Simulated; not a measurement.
Reaction (ligand exchange at a Zr–N bond): `[NH2][Zr]([F])([F])[F]` + `CNC` → `C[N](C)[Zr]([F])([F])[F]` + NH₃

Isolated molecules relaxed with PBE0-D4/def2-TZVP; ΔE leaves out vibrations. CCSD(T)/CBS is the MP2 limit (def2-TZVPP, def2-QZVPP) plus CCSD(T) − MP2 in def2-TZVPP, frozen cores. This one scheme is used for every species. Functionals use def2-TZVPP. def2 core potentials past Kr. For Zr outer-core shells are correlated without core-valence functions, which leaves a few kJ/mol of doubt a bond. One conformer a species, not always the lowest.

(1) Is it downhill or uphill in electronic energy at CCSD(T)/CBS, and by how much? (Estimate.)

(2) What do these levels give: r2SCAN-D4, r2SCANh-D4, ωB97M-V, PBE, revPBE, RPA@PBE/def2-TZVPP, CCSD/def2-SVP, CCSD(T)/def2-SVP, HF/def2-TZVPP, MP2/def2-TZVPP, SCS-MP2/def2-TZVPP, MP2/def2-QZVPP? (Best estimate.)

Largest T1 diagnostic among the species: 0.017.

## Answers

(1) The program gave: Downhill: ΔE = -11.9 kJ/mol.

(2) The calculation gave: r2SCAN-D4 -9.6, r2SCANh-D4 -8.7, ωB97M-V -5.2, PBE -6.1, revPBE -3.8, RPA@PBE/def2-TZVPP -15.4, CCSD/def2-SVP -12.0, CCSD(T)/def2-SVP -15.5, HF/def2-TZVPP 8.1, MP2/def2-TZVPP -18.1, SCS-MP2/def2-TZVPP -13.8, MP2/def2-QZVPP -16.8 kJ/mol.

The D4 term adds −8.0 kJ/mol with B3LYP and −4.7 kJ/mol with PBE0; it sums over pairs of atoms, weighted by their polarisabilities, and B3LYP, whose exchange is more repulsive, gets the larger term. In def2-TZVPP, CCSD(T) changes the Hartree–Fock value by −22.3 kJ/mol (the triples alone add −4.1 kJ/mol) and MP2 changes it by −26.2 kJ/mol.

B3LYP here is the variant with VWN-RPA as its local correlation; programs differ in this.

Wall-clock times of runs on species here (4 to 13 atoms): PBE0-D4/def2-TZVPP single point (4 runs), 0.46 to 7 s each on 2 to 4 threads, plus one NVIDIA H100 GPU for one of the runs; PBE0-D4/def2-TZVP vibrational analysis (4 runs), 7.5 s to 3 min each on 2 to 4 threads, plus one NVIDIA H100 GPU for one of the runs. They ran on AMD EPYC 7R13 or Arm Neoverse V2 (where recorded). Some hosts and some GPUs were shared, so the times are rough. The program was a development build.
